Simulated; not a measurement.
Values are calculated unless marked as measured or tabulated.
Task: Species: Lr IV. Configuration: [Rn] 5f14. Code: a radial shooting solver on a logarithmic mesh with Libxc functionals. Model: scalar-relativistic Kohn-Sham, SCAN, spin-polarised, spherical densities, finite nucleus; meta-GGA in the generalised Kohn-Sham scheme; Fermi nuclear charge, rms radius 5.95 fm (estimated from 0.836 A^(1/3) + 0.57 fm). Some entries of the table are withheld. Estimate them.

orbital  occ.  eigenvalue (eV)  <1/r> (bohr^-1)
1s          2        -153927.8            153.0
2s          2        -30181.11            36.18
2p          6              (1)            28.00
3s          2        -7921.650            13.15
3p          6        -6217.785            10.90
3d         10        -4989.229            9.948
4s          2        -2173.509            5.758
4p          6        -1618.583            4.894
4d         10              (2)            4.404
4f         14        -682.9230            4.058
5s          2        -528.9177            2.673
5p          6        -350.1484            2.257
5d         10              (3)            1.907
6s          2         -96.0248            1.128
6p          6         -55.6559           0.8595
5f         14         -37.7655            1.354

Result: 
(1) 2p eigenvalue (eV): -23905.16
(2) 4d eigenvalue (eV): -1148.078
(3) 5d eigenvalue (eV): -186.2851

Time and hardware: the run behind this took 0.42 s on one thread of Arm Neoverse N1. The host was shared with other jobs.
